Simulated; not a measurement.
The numbers below are computed, except where a source is named.
All-electron atom: Cd2+ in [Ar] 3d10 4s2 4p5 4d10 5s1 (not the ground configuration). Level of theory: Dirac Kohn-Sham, PBE, spin-unpolarised, spherical densities, point nucleus; open shells fill j = l - 1/2 first (a radial shooting solver on a logarithmic mesh with Libxc functionals).

Spin-orbit splittings of the eigenvalues, e(l+1/2) - e(l-1/2), with zeta = 2 splitting/(2l+1) and mean radii in bohr:

shell,occ.,splitting (eV),zeta (eV),<r> j=l-1/2,<r> j=l+1/2
2p,6,192.5,128.3,0.1112,0.1164
3p,6,34.39,22.92,0.3493,0.3603
3d,10,6.988,2.795,0.3325,0.3361
4p,5,5.950,3.966,0.9301,0.9596
4d,10,0.7764,0.3106,1.194,1.208
5p,0,0.5476,0.3651,2.830,2.912

Cost: the run behind this took 0.12 s (wall time) on one thread (processor not recorded).
